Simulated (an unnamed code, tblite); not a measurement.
Removing and adding an electron: Cu2(guanMe)2 (C₁₀H₂₄Cu₂N₆). The state is a singlet with charge 0. Geometry: r2SCAN-D4/def2-SVP. The unnamed code, gas phase; energy differences of separate SCF runs; the oxidised species was run as a doublet alone; the reduced species was run as a doublet alone.

| atom | x (Å) | y (Å) | z (Å) |
| --- | --- | --- | --- |
| Cu1 | 0.128 | -0.079 | 1.185 |
| N2 | -1.453 | -1.089 | 1.215 |
| C3 | -2.379 | -0.979 | 2.327 |
| C4 | -1.841 | -1.700 | 0.085 |
| N5 | -2.862 | -2.648 | 0.133 |
| C6 | -3.923 | -2.671 | -0.845 |
| C7 | -2.912 | -3.656 | 1.166 |
| N8 | -1.260 | -1.412 | -1.089 |
| C9 | -1.272 | -2.395 | -2.157 |
| Cu10 | -0.132 | 0.084 | -1.184 |
| N11 | 1.013 | 1.569 | -1.134 |
| C12 | 0.812 | 2.687 | -2.038 |
| C13 | 1.839 | 1.703 | -0.085 |
| N14 | 2.863 | 2.647 | -0.134 |
| C15 | 3.686 | 2.812 | -1.309 |
| C16 | 3.154 | 3.509 | 0.987 |
| N17 | 1.693 | 0.940 | 1.009 |
| C18 | 2.835 | 0.691 | 1.869 |
| H19 | -2.185 | -1.716 | 3.130 |
| H20 | -3.431 | -1.103 | 2.011 |
| H21 | -2.283 | 0.019 | 2.786 |
| H22 | -3.889 | -3.563 | -1.501 |
| H23 | -3.861 | -1.774 | -1.475 |
| H24 | -4.907 | -2.665 | -0.338 |
| H25 | -3.006 | -4.661 | 0.711 |
| H26 | -1.981 | -3.632 | 1.748 |
| H27 | -3.763 | -3.522 | 1.862 |
| H28 | -0.294 | -2.395 | -2.666 |
| H29 | -2.032 | -2.184 | -2.934 |
| H30 | -1.456 | -3.419 | -1.784 |
| H31 | 1.383 | 2.591 | -2.982 |
| H32 | 1.092 | 3.653 | -1.579 |
| H33 | -0.252 | 2.745 | -2.318 |
| H34 | 4.756 | 2.752 | -1.033 |
| H35 | 3.525 | 3.783 | -1.818 |
| H36 | 3.473 | 2.006 | -2.023 |
| H37 | 2.373 | 3.396 | 1.750 |
| H38 | 4.135 | 3.294 | 1.456 |
| H39 | 3.164 | 4.566 | 0.660 |
| H40 | 2.833 | 1.311 | 2.786 |
| H41 | 2.822 | -0.361 | 2.200 |
| H42 | 3.796 | 0.868 | 1.352 |

The xTB rows come from tblite. Correlated methods freeze 34 core orbitals. Single mean-field runs in def2-TZVP are fitted with def2-universal-jkfit. HOMO above LUMO, or a gap near zero within one spin, warns that the state may not be the lowest or that an electron is smeared out.

```
             level  −HOMO (eV)  vertical IE (eV)  −LUMO (eV)  vertical EA (eV)  HOMO–LUMO gap (eV)  IE − EA (eV)                                                                   remarks
          GFN1-xTB        9.45             11.56        6.23              4.10                3.23          7.47                                                                         –
          GFN2-xTB        7.58             10.32        5.07              2.83                2.52          7.49                                                                         –
  PBE-D4/def2-TZVP        3.67              6.09        0.28             -1.03                3.39          7.11  HOMO above zero (-1 doublet), gap within one spin near zero (+1 doublet)
 PBE0-D4/def2-TZVP        4.87              6.25       -0.46             -1.34                5.32          7.59                                              HOMO above zero (-1 doublet)
PBE-QIDH/def2-TZVP           –                 –           –             -1.63                   –             –                                  test for broken spin undecided (singlet)
```

Relaxing the reduced species (r2SCAN-D4/def2-SVP) changes its energy by -0.02 eV at PBE-D4/def2-TZVP, so the adiabatic electron affinity to this nearest minimum is -1.00 eV. At PBE0-D4/def2-TZVP it is -1.23 eV. The highest occupied level of the relaxed charge -1 doublet lies above zero (up to 2.33 eV). By energy differences, losing it releases 1.00 eV (each at its own geometry, to the charge 0 singlet, at PBE-D4/def2-TZVP).  Run but left out: PBE-QIDH/def2-TZVP (charge +1 doublet: ⟨S²⟩ 0.94, where a pure state has 0.75).   A HOMO above zero means that the electron is unbound at that level or that self-interaction error raises the level; the energy of removing that electron tells which. Raw xTB energy differences between charge states are shifted by several eV; the methods need an empirical correction for them. Sets without diffuse functions give affinities that are too small. A negative affinity means that the extra electron isn't bound; its size then hangs on the basis.

Cost (inputs of 42 atoms), wall time on 2 threads of AMD EPYC 7R13, plus one NVIDIA H100 GPU, for example: PBE-D4/def2-TZVP single point in the unnamed code (4 runs), 5.5 to 14 s each on one NVIDIA H100 GPU, with 2 threads; PBE0-D4/def2-TZVP single point in the unnamed code (3 runs), 6.5 to 18 s each on one NVIDIA H100 GPU, with 2 threads. Each time covers all that its run computed. The hosts and some GPUs were shared, and the unnamed code was a development build.
